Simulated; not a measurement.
Q: Method: scalar-relativistic Kohn-Sham, PBE, spin-unpolarised, spherical densities, finite nucleus; Fermi nuclear charge, rms radius of each element as measured or else 0.836 A^(1/3) + 0.57 fm; computed with a radial shooting solver on a logarithmic mesh with Libxc functionals. Each species is in its NIST ground configuration. Rank Hs2+, Sg2+, Bh2+, Db2+, Rf2+ by radius at which the density is 0.001 e/bohr^3 (bohr), largest first.

A: Rf2+ 4.25, Db2+ 4.11, Sg2+ 4.08, Bh2+ 4.04, Hs2+ 3.99.

Run times: 10 timed runs behind this needed 0.15 to 0.17 s of wall time each (median 0.16 s), on one thread (processor not recorded).
